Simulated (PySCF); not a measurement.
Y(OCH3)3(H2O): from a saddle point downhill

PySCF 2.14.0, RKS PBE0, Y def2-SVP with ECP28, O def2-SVP, C def2-SVP, H def2-SVP; non-relativistic Hamiltonian with scalar-relativistic core potentials where named; density fitting; no spin-orbit coupling. Relaxed within the symmetry of its start, the geometry (Cs) is

```xyz
19

Y    -0.0031    0.0031   -0.0042
O     1.0222    1.4857    0.9751
C     1.7541    2.3838    1.7145
H     2.3887    3.0353    1.0785
H     1.1105    3.0584    2.3167
H     2.4382    1.8828    2.4294
O    -1.4857   -1.0222    0.9751
C    -2.3838   -1.7541    1.7145
H    -3.0353   -2.3887    1.0785
H    -1.8828   -2.4382    2.4294
H    -3.0584   -1.1105    2.3167
O     1.0265   -1.0265   -1.4423
C     1.7579   -1.7579   -2.3460
H     1.5023   -1.5023   -3.3955
H     2.8498   -1.5914   -2.2401
H     1.5914   -2.8498   -2.2401
O    -1.4176    1.4176   -1.3266
H    -1.2007    2.2981   -1.6534
H    -2.2981    1.2007   -1.6534
```

and its lowest harmonic modes are -76, -62, -62, -56, -52, 40 cm⁻¹ (negative: unstable). It was moved along the lowest mode and relaxed again, within the group Cs that the move left.

Problem. Where does it end, and how much lower?

Solution. In Cs, 0.012 eV lower, after 34 steps:
```xyz
19

Y     0.0547   -0.0547   -0.1403
O     0.9483    1.5286    0.8192
C     1.7018    2.4515    1.5068
H     2.5122    2.8838    0.8843
H     1.0928    3.3056    1.8721
H     2.1906    2.0147    2.4021
O    -1.5286   -0.9483    0.8192
C    -2.4515   -1.7018    1.5068
H    -2.8838   -2.5122    0.8843
H    -2.0147   -2.1906    2.4021
H    -3.3056   -1.0928    1.8721
O     1.1327   -1.1327   -1.5036
C     1.8976   -1.8976   -2.3528
H     1.6806   -1.6806   -3.4183
H     2.9840   -1.7248   -2.2107
H     1.7248   -2.9840   -2.2107
O    -1.5457    1.5457   -0.9382
H    -1.2888    2.3803   -0.5207
H    -2.3803    1.2888   -0.5207
```

Problem. How do the contacts change?

Solution. 
```tsv
contact	saddle (Å)	end (Å)
Y1–O2 (OCH3)	2.051	2.056
Y1–O7 (OCH3)	2.051	2.056
Y1–O12 (OCH3)	2.047	2.045
Y1–O17 (H2O)	2.398	2.400
```


No frequency check is given for the end, and other unstable modes may remain.

State: singlet.

Run times: 3 timed runs behind this (inputs of 19 atoms) took 2.4 to 9.7 min of wall time each, on 4 threads of Arm Neoverse V1. The hosts were shared with other jobs.
